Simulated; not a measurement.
Several settings on one geometry of Co(NO)(CO)3 (CoC₃NO₄) (that of the charge 0 singlet, r2SCAN-D4/def2-SVP). The program on 4 threads of Intel Xeon 6975P-C on a shared host; times are rough.

```xyz
9

Co    0.001   -0.001    0.165
N     0.003   -0.004    1.809
O     0.002   -0.004    2.962
C     1.623   -0.005   -0.598
O     2.672   -0.008   -1.062
C    -0.808    1.410   -0.584
O    -1.332    2.324   -1.038
C    -0.816   -1.403   -0.596
O    -1.344   -2.310   -1.059
```

Totals from different functionals, basis sets or treatments of relativity can't be compared as stabilities.

DK, ANO-RCC and x2c sets are all-electron and run with scalar relativity unless a key says otherwise. The 6-31G sets use Cartesian d functions. HSE06 is defined as in plane-wave codes, on full-range PBE exchange. Correlated methods freeze no core orbitals; core or outer-core shells of Co are correlated, in sets that lack core-valence functions.

The spins typed aren't always the lowest for that charge.

Task: Give the basis size and estimate the energy, ⟨S²⟩, dipole and time of these runs.

| run | method | charge | state | further keys |
| --- | --- | --- | --- | --- |
| 1 | RKS CAM-B3LYP-D3(BJ)/cc-pVDZ | 0 | singlet | scf: {omitted_lower_state_checks: [starts]}; forces asked |
| 2 | RKS BLYP-D4/6-31G | 0 | singlet | scf: {omitted_lower_state_checks: [starts]}; forces asked |
| 3 | RKS r2SCAN50-D3(BJ)/ANO-RCC-VTZP | 0 | singlet | point_charges: [{charge: 0.50, position_ang: [6.814, -0.815, -0.430]}]; pseudopotentials: {relativity: scalar}; scf: {omitted_lower_state_checks: [starts]}; forces asked |
| 4 | UKS RPBE/def2-mTZVP | 0 | triplet | fitting: {mean_field: def2-universal-jkfit}; scf: {lower_state_search: off}; forces asked |
| 5 | RKS ωB97X-V/def2-mTZVPP | 0 | singlet | point_charges: [{charge: 0.50, position_ang: [5.804, -0.572, 0.326]}]; scf: {lower_state_search: full} |
| 6 | RKS HSE06, rpa/def2-mTZVP | 0 | singlet | electrons: all; scf: {omitted_lower_state_checks: [starts]} |
| 7 | RKS PBE0/ANO-RCC-VTZP | 0 | singlet | scf: {omitted_lower_state_checks: [starts]}; forces asked |

Result: 
```tsv
run	functions	energy (Eh)	⟨S²⟩	dipole (D)	wall time
1	155	-1852.7298	–	0.02	4.5 s
2	101	-1852.5217	–	0.44	2.5 s
3	299	-1863.1631	–	0.75	40 s
4	205	-1852.8840	2.01	0.62	3.8 s
5	210	-1852.6149	–	–	19 s
6	205	-1851.5579	–	–	18 s
7	299	-1863.0458	–	0.25	22 s
```

At RKS HSE06, rpa/def2-mTZVP the restricted singlet (for correlated methods, its reference) is unstable: a solution with broken spin symmetry lies lower.
